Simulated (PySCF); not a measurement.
C₂H₄Cl, doublet, geometry from GFN2-xTB; PySCF with CCSD/3-21G.

This input is right and runs as meant.

Here is a job for PySCF.
```python
from pyscf import gto, scf, cc

mol = gto.Mole()
mol.atom = '''
    C     0.04677316    0.70471225   -0.20454313
    C     1.51515190    0.66822849   -0.06284299
    Cl   -0.86044375   -0.68577280    0.14716918
    H    -0.45045613    1.44149208   -0.80844228
    H     1.90236896    1.68339302    0.00115825
    H     1.80467594    0.11434297    0.82910532
    H     1.99940461    0.18126514   -0.91938050
'''
mol.basis = '3-21g'
mol.spin = 1
mol.verbose = 3
mol.build()

mf = scf.UHF(mol)
mf.kernel()

mycc = cc.CCSD(mf)
mycc.kernel()
print('E(CCSD) = %.10f' % mycc.e_tot)
```

It converges to -535.11976 Eh.

Edit:
```diff
-    C     1.51515190    0.66822849   -0.06284299
+C     1.51515190    0.66822849
```

What does the program do after this edit?

The z coordinate of atom 2 was lost. The run stops with an error: `ValueError: Coordinates error in C     1.51515190    0.66822849`.

Edit:
```diff
-    H     1.99940461    0.18126514   -0.91938050
+H     1.66042771    0.52213948   -0.31980424
 '''
```

Predict the outcome of the edited job.

Atom 7 was placed far too close to atom 2. The run ends without an error, but with the wrong result: -532.21384 Eh against -535.11976 Eh for the correct input (2.91 Eh). Signs: nuclear repulsion 103.54 Eh in place of 95.69 Eh.

Edit:
```diff
-    H     1.80467594    0.11434297    0.82910532
```

Predict the outcome of the edited job.

The line of atom 6 (H) was lost. The run stops with an error: `RuntimeError: Electron number 32 and spin 1 are not consistent`.

Edit:
```diff
 mol.spin = 1
+mol.max_memory = 4
 mol.build()
```

What does the program do after this edit?

max_memory was typed in GB, but PySCF reads MB. The program accepts it and gives the same energy as the correct input, -535.11976 Eh, so here the slip does no harm.
